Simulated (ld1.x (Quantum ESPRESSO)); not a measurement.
## Logarithmic derivatives: europium, PAW

```json
{
  "Element": "Eu",
  "Generator": "ld1.x (Quantum ESPRESSO) 7.5",
  "Type": "PAW",
  "Functional": "PBEsol",
  "Relativity": "scalar-relativistic",
  "Frozen core": "[Kr] 4d10",
  "Valence charge": "17",
  "Reference configuration": "4f7 5s2 5p6 5d0 6s0 6p0 (charge +2)",
  "Partial waves": "5s (bound): rcut 2.05, rcutus 2.15 bohr; 6s (bound, empty): rcut 2.05, rcutus 2.15 bohr; 5p (bound): rcut 2.20, rcutus 2.75 bohr; 6p (bound, empty): rcut 2.20, rcutus 2.75 bohr; 5d (bound, empty): rcut 3.20, rcutus 3.80 bohr; 5d channel at -0.5 Ry: rcut 3.20, rcutus 3.80 bohr; 4f (bound): rcut 1.60, rcutus 1.75 bohr; 4f channel at 2.2 Ry: rcut 1.60, rcutus 1.75 bohr",
  "Local potential": "all-electron potential smoothed inside 3.25 bohr (lloc = -1)",
  "Core correction": "Bessel-smoothed model core inside 1.15 bohr",
  "Augmentation charge": "PSQ, radius 1.15 bohr"
}
```

The phase is arctan(r·u′/u) with u = r·R(r), unwrapped; energies in Ry, scanned from -6 to 5 Ry. A pole is an energy at which the radial function vanishes at the test radius. The pseudo phase is shifted by a multiple of π to meet the all-electron one at the reference energy, and phase errors are pseudo minus all-electron; the curves can meet again beyond the range given. Levels narrower than the energy grid can be missing from the lists of poles.

For each channel, where are the poles, and over which energies does the pseudopotential scatter like the atom?

```tsv
channel	radius (bohr)	reference energy (Ry)	poles, all-electron	poles, pseudo	unbroken range about the reference energy with phases within 0.05 rad	phase error 1 Ry above the reference energy (rad)
s	4.11	-1.01	-0.43, 3.15	-0.43, 3.06	below 1.0	-0.001
p	4.11	-0.72	-2.73, 0.28, 4.07	-2.73, 0.27, 3.62	below 1.5	-0.001
d	4.11	-1.00	-0.85, 1.64	-0.85, 1.17	below 0.1	-0.025
f	4.11	-1.19	0.87, 3.74	0.91, 3.88	below -0.2	+0.061
```

Phases in the d channel:

| E (Ry) | all-electron | pseudo |
| --- | --- | --- |
| -6.00 | 1.464 | 1.464 |
| -5.74 | 1.461 | 1.461 |
| -5.48 | 1.458 | 1.458 |
| -5.22 | 1.455 | 1.454 |
| -4.96 | 1.451 | 1.451 |
| -4.70 | 1.448 | 1.447 |
| -4.44 | 1.443 | 1.442 |
| -4.18 | 1.438 | 1.438 |
| -3.92 | 1.433 | 1.432 |
| -3.66 | 1.427 | 1.426 |
| -3.40 | 1.419 | 1.418 |
| -3.14 | 1.411 | 1.410 |
| -2.88 | 1.401 | 1.400 |
| -2.62 | 1.388 | 1.387 |
| -2.36 | 1.372 | 1.371 |
| -2.10 | 1.351 | 1.350 |
| -1.84 | 1.320 | 1.318 |
| -1.58 | 1.265 | 1.264 |
| -1.32 | 1.124 | 1.122 |
| -1.06 | -0.497 | -0.498 |
| -0.80 | -1.624 | -1.625 |
| -0.54 | -1.785 | -1.785 |
| -0.28 | -1.929 | -1.930 |
| -0.02 | -2.216 | -2.235 |
| 0.24 | -3.165 | -3.351 |
| 0.50 | -4.167 | -4.297 |
| 0.76 | -4.461 | -4.550 |
| 1.02 | -4.582 | -4.665 |
| 1.28 | -4.650 | -4.743 |
| 1.54 | -4.697 | -4.817 |
| 1.80 | -4.736 | -4.912 |
| 2.06 | -4.772 | -5.089 |
| 2.32 | -4.811 | -5.636 |
| 2.58 | -4.861 | -6.963 |
| 2.84 | -4.937 | -7.451 |
| 3.10 | -5.095 | -7.607 |
| 3.36 | -5.629 | -7.682 |
| 3.62 | -7.045 | -7.728 |
| 3.88 | -7.513 | -7.759 |
| 4.14 | -7.656 | -7.781 |
| 4.40 | -7.725 | -7.799 |
| 4.66 | -7.767 | -7.814 |
| 4.92 | -7.796 | -7.826 |

Timing: the calculation behind this took 5.3 s of wall time on one thread (processor not recorded).
